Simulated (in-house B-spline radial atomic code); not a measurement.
# Binding energies in neutral xenon

NIST's tabulated ground configuration is [Kr] 4d10 5s2 5p6; each binding energy is the energy of the ion with one electron taken from that subshell, relaxed, less that of the parent. Computed with an all-electron radial atomic-structure program (B-spline basis): Dirac-Kohn-Sham PBE0, spherical fractional occupations, Fermi nucleus of rms radius 4.7859 fm. Energies include first-order Breit, QED and recoil terms. Caution: exact exchange at fractional occupations of open shells leaves self-interaction of up to several eV.

```json
{"subshell": "1s", "X-ray name": "K", "binding energy (eV)": "34658.7", "-ε (eV)": "34447.0", "relaxation (eV)": "-320.8"}
{"subshell": "2s", "X-ray name": "L1", "binding energy (eV)": "5425.5", "-ε (eV)": "5384.9", "relaxation (eV)": "-53.4"}
{"subshell": "2p1/2", "X-ray name": "L2", "binding energy (eV)": "5111", "-ε (eV)": "5055.6", "relaxation (eV)": "-67.7"}
{"subshell": "2p3/2", "X-ray name": "L3", "binding energy (eV)": "4791.9", "-ε (eV)": "4730.6", "relaxation (eV)": "-69.7"}
{"subshell": "3s", "X-ray name": "M1", "binding energy (eV)": "1127.7", "-ε (eV)": "1112.6", "relaxation (eV)": "-17.3"}
{"subshell": "3p1/2", "X-ray name": "M2", "binding energy (eV)": "991.5", "-ε (eV)": "975.4", "relaxation (eV)": "-18.0"}
{"subshell": "3p3/2", "X-ray name": "M3", "binding energy (eV)": "931.6", "-ε (eV)": "913.3", "relaxation (eV)": "-19.5"}
{"subshell": "3d3/2", "X-ray name": "M4", "binding energy (eV)": "694.2", "-ε (eV)": "672.7", "relaxation (eV)": "-22.0"}
{"subshell": "3d5/2", "X-ray name": "M5", "binding energy (eV)": "682.1", "-ε (eV)": "659.7", "relaxation (eV)": "-22.6"}
{"subshell": "4s", "X-ray name": "N1", "binding energy (eV)": "213.1", "-ε (eV)": "205.6", "relaxation (eV)": "-7.9"}
{"subshell": "4p1/2", "X-ray name": "N2", "binding energy (eV)": "163.8", "-ε (eV)": "156.4", "relaxation (eV)": "-7.6"}
{"subshell": "4p3/2", "X-ray name": "N3", "binding energy (eV)": "152.2", "-ε (eV)": "144.0", "relaxation (eV)": "-8.3"}
{"subshell": "4d3/2", "X-ray name": "N4", "binding energy (eV)": "71.7", "-ε (eV)": "64.09", "relaxation (eV)": "-7.59"}
{"subshell": "4d5/2", "X-ray name": "N5", "binding energy (eV)": "69.96", "-ε (eV)": "62.07", "relaxation (eV)": "-7.82"}
{"subshell": "5s", "X-ray name": "O1", "binding energy (eV)": "26.18", "-ε (eV)": "21.93", "relaxation (eV)": "-4.29"}
{"subshell": "5p1/2", "X-ray name": "O2", "binding energy (eV)": "14.22", "-ε (eV)": "10.41", "relaxation (eV)": "-3.82"}
{"subshell": "5p3/2", "X-ray name": "O3", "binding energy (eV)": "13.14", "-ε (eV)": "9.12", "relaxation (eV)": "-4.02"}
```

Relaxation = -ε minus the binding energy without Breit, QED and recoil terms. With a density functional, K lines can miss by some tenths of a per cent, more in light atoms. For a density functional the relaxation so defined is negative, because -ε of a Kohn-Sham level is smaller than the binding energy.

Emission lines follow as differences of binding energies, with λ = 12398.42 eV·Å / E:

| line | holes | energy (eV) | wavelength (Å) |
| --- | --- | --- | --- |
| K-L3 | 1s → 2p3/2 | 29866.8 | 0.41512 |
| K-L2 | 1s → 2p1/2 | 29547.7 | 0.41961 |
| K-M3 | 1s → 3p3/2 | 33727.1 | 0.36761 |
| L3-M5 | 2p3/2 → 3d5/2 | 4109.8 | 3.0168 |
| L2-M4 | 2p1/2 → 3d3/2 | 4416.8 | 2.8071 |
| L1-M3 | 2s → 3p3/2 | 4493.9 | 2.7589 |
| L3-M1 | 2p3/2 → 3s | 3664.2 | 3.3837 |
| L2-N4 | 2p1/2 → 4d3/2 | 5039.3 | 2.4603 |

**Question.** What screening constant σ does Moseley's law, E = (3/4)·13.6057 eV·(Z - σ)², need for K-L3?

**Answer.** σ = -0.10.

Moseley's non-relativistic formula needs a falling, then negative, screening constant for heavy elements, because relativity binds the 1s electron more strongly than the formula allows.

**Question.** What does it cost to remove both a 4p1/2 and a 5s electron?

**Answer.** 202.27 eV, which is 12.31 eV more than the two single binding energies together.

**Question.** What does it cost to remove both a 3s and a 3p1/2 electron?

**Answer.** 2163.8 eV, which is 44.64 eV more than the two single binding energies together.

**Question.** What does it cost to remove two 2s electrons?

**Answer.** 10960 eV, which is 108.8 eV more than the two single binding energies together.

Time and hardware: 30 timed runs behind this took 1.2 to 1.6 s of wall time each (median 1.4 s), on one thread (processor not recorded).
